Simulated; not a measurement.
Results of a calculation; reference values are marked as such.
Fr14+, configuration [Xe] 4f14 5d5 (the NIST ground configuration).

Level of theory: Dirac Kohn-Sham, PBE, spin-unpolarised, spherical densities, finite nucleus; open shells fill j = l - 1/2 first; Fermi nuclear charge, rms radius 5.6951 fm (a radial shooting solver on a logarithmic mesh with Libxc functionals).

Energy parts (Ry):
total: -48515.5758
kinetic: 57778.3036
electron-nucleus: -122451.8330
Hartree: 17004.8186
exchange-correlation: -846.8651

Orbitals (lengths in bohr, moments of r in powers of bohr):
\begin{tabular}{lrrrrrr}
orbital & occ. & eigenvalue (Ry) & <r> & <r^4> & <1/r> & <r^2> \\ \hline
1s1/2 & 2 & -7449.826 & 0.01481 & 2.628e-07 & 111.3 & 0.0003058 \\
2s1/2 & 2 & -1377.109 & 0.06149 & 0.00003664 & 27.82 & 0.004546 \\
2p1/2 & 2 & -1327.050 & 0.05011 & 0.00002126 & 27.79 & 0.003164 \\
2p3/2 & 4 & -1113.240 & 0.05966 & 0.00003693 & 21.37 & 0.004337 \\
3s1/2 & 2 & -353.6839 & 0.1598 & 0.001309 & 10.18 & 0.02938 \\
3p1/2 & 2 & -330.7784 & 0.1506 & 0.001121 & 10.09 & 0.02653 \\
3p3/2 & 4 & -282.2377 & 0.1679 & 0.001678 & 8.401 & 0.03274 \\
3d3/2 & 4 & -244.9138 & 0.1452 & 0.001079 & 8.303 & 0.02475 \\
3d5/2 & 6 & -234.7923 & 0.1504 & 0.001215 & 7.944 & 0.02642 \\
4s1/2 & 2 & -99.48231 & 0.3496 & 0.02740 & 4.351 & 0.1381 \\
4p1/2 & 2 & -89.30231 & 0.3490 & 0.02830 & 4.244 & 0.1387 \\
4p3/2 & 4 & -76.98263 & 0.3841 & 0.04110 & 3.663 & 0.1676 \\
4d3/2 & 4 & -60.46864 & 0.3837 & 0.04473 & 3.477 & 0.1698 \\
4d5/2 & 6 & -58.16875 & 0.3945 & 0.04972 & 3.352 & 0.1792 \\
4f5/2 & 6 & -36.56830 & 0.3908 & 0.05884 & 3.063 & 0.1799 \\
4f7/2 & 8 & -35.99933 & 0.3963 & 0.06196 & 3.016 & 0.1848 \\
5s1/2 & 2 & -33.82788 & 0.7320 & 0.4957 & 1.928 & 0.5977 \\
5p1/2 & 2 & -29.96229 & 0.7621 & 0.5935 & 1.828 & 0.6499 \\
5p3/2 & 4 & -27.05672 & 0.8297 & 0.8266 & 1.631 & 0.7692 \\
5d3/2 & 4 & -21.18552 & 0.9135 & 1.262 & 1.450 & 0.9383 \\
5d5/2 & 1 & -20.71176 & 0.9339 & 1.374 & 1.411 & 0.9802 \\
\end{tabular}

The highest occupied level is 5d5/2 at -281.80 eV. The density falls to 0.001 e/bohr^3 at r = 2.06 bohr. For comparison, the ionisation energy in NIST's Atomic Spectra Database is 293 eV (theoretical). In exact Kohn-Sham theory the highest level is minus the ionisation energy, but local and semilocal functionals leave it too shallow, through self-interaction and a potential that decays too fast; potentials with the right tail come closer.

Beside tabulated values, note that spin-unpolarised runs miss the spin-polarisation part of the exchange energy of open shells.

Time and hardware: the run behind this took 0.15 s on one thread (processor not recorded).
